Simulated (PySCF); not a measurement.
Job file and geometry (Å, from GFN2-xTB) of an NMR shielding run on SMILES C[NH2+][BH2-][C@H](/C=C/F)CF, C5H12BF2N, PySCF 2.14.0, density-fitted response routines, GIAO PBE0/pcSseg-1 NMR shielding, non-relativistic, gas phase; density fitting, a coarse starting grid and PySCF grid level 2 are the driver's defaults:

```
$ OMP_NUM_THREADS=1 python probes_run.py task.json out

{"job": {"kind": "nmr", "xc": "PBE0", "basis": "pcSseg-1"}, "charge": 0, "multiplicity": 1}
C      2.492312     1.388754    -0.231950
N      1.096773     0.975701    -0.364386
B      0.830800    -0.623434    -0.211157
C     -0.817960    -0.777012    -0.254474
C     -1.433938     0.047819     0.818084
C     -2.009925     1.219093     0.613074
F     -2.460591     1.989032     1.636203
C     -1.195415    -2.237716    -0.083119
F     -2.552742    -2.434717    -0.268361
H      2.864158     1.074901     0.740558
H      2.607032     2.469411    -0.330111
H      3.083886     0.890809    -0.997252
H      0.734083     1.251214    -1.273500
H      0.515044     1.422594     0.345250
H      1.345500    -1.151977    -1.141926
H      1.286571    -0.949759     0.835841
H     -1.204573    -0.446832    -1.224709
H     -1.344606    -0.322246     1.829937
H     -2.188441     1.692677    -0.342209
H     -0.966451    -2.597344     0.923803
H     -0.690437    -2.864024    -0.823133
```

Task: Write the output of this run.

Result: 
```
coarse grid: 17192 points
cycle   1  E = -476.2777832192  dE =  9.607e-01  |g| = 6.922e-01  |ddm| = 3.832e+00
cycle   2  E = -476.2388001438  dE =  3.898e-02  |g| = 8.777e-01  |ddm| = 1.276e+00
cycle   3  E = -476.3768286364  dE = -1.380e-01  |g| = 1.016e-01  |ddm| = 6.804e-01
cycle   4  E = -476.3789258301  dE = -2.097e-03  |g| = 4.432e-02  |ddm| = 1.179e-01
cycle   5  E = -476.3793441367  dE = -4.183e-04  |g| = 1.504e-02  |ddm| = 4.233e-02
cycle   6  E = -476.3793904268  dE = -4.629e-05  |g| = 4.061e-03  |ddm| = 1.660e-02
cycle   7  E = -476.3793941091  dE = -3.682e-06  |g| = 8.134e-04  |ddm| = 4.338e-03
final grid: 165912 points
cycle   8  E = -476.4433073906  dE = -7.453e-05  |g| = 1.038e-02  |ddm| = 3.688e-02
cycle   9  E = -476.4432929892  dE =  1.440e-05  |g| = 1.381e-02  |ddm| = 2.074e-02
cycle  10  E = -476.4433325425  dE = -3.955e-05  |g| = 2.034e-03  |ddm| = 1.204e-02
cycle  11  E = -476.4433333218  dE = -7.793e-07  |g| = 3.672e-04  |ddm| = 1.874e-03
cycle  12  E = -476.4433333462  dE = -2.440e-08  |g| = 1.886e-04  |ddm| = 4.023e-04
cycle  13  E = -476.4433333541  dE = -7.950e-09  |g| = 2.618e-05  |ddm| = 1.627e-04
cycle  14  E = -476.4433333543  dE = -1.402e-10  |g| = 9.002e-06  |ddm| = 2.589e-05
converged SCF energy = -476.4433333543

GIAO shielding tensors (ppm)
atom      isotropic    diamagn.    paramagn.     s11        s22        s33       span
  0 C      153.723     241.521     -87.798    132.476    139.796    188.897     56.421
  1 N      215.168     322.651    -107.483    199.014    217.462    229.028     30.015
  2 B      120.572     191.509     -70.937    108.319    116.042    137.354     29.034
  3 C      149.049     249.652    -100.604    136.081    146.639    164.426     28.346
  4 C       55.558     260.662    -205.104    -39.564     66.453    139.784    179.347
  5 C       33.913     254.299    -220.386    -56.669     71.845     86.563    143.232
  6 F      303.939     471.059    -167.119    220.556    321.154    370.109    149.553
  7 C       95.911     242.373    -146.462     55.787     84.709    147.239     91.452
  8 F      400.531     471.101     -70.569    361.132    391.228    449.234     88.101
  9 H       29.087      27.891       1.195     24.774     27.388     35.097     10.323
 10 H       29.089      26.305       2.783     23.994     26.718     36.554     12.560
 11 H       28.872      27.202       1.670     24.320     27.146     35.150     10.830
 12 H       29.705      34.526      -4.821     22.580     28.356     38.179     15.599
 13 H       28.203      35.269      -7.066     19.736     26.494     38.380     18.644
 14 H       29.920      33.441      -3.521     26.459     31.134     32.167      5.708
 15 H       30.532      33.577      -3.045     26.828     31.749     33.018      6.190
 16 H       30.228      34.479      -4.251     28.331     28.910     33.444      5.113
 17 H       25.762      33.143      -7.381     23.709     25.984     27.592      3.883
 18 H       25.095      32.491      -7.397     22.662     23.748     28.873      6.211
 19 H       27.122      29.734      -2.612     22.492     28.824     30.052      7.560
 20 H       26.820      29.459      -2.639     21.536     28.997     29.928      8.392
```

Size and cost of the density-fitted run: 213 basis functions, 54 s wall time on 1 thread of an Arm Neoverse V1, shared host; peak memory 1 GiB.
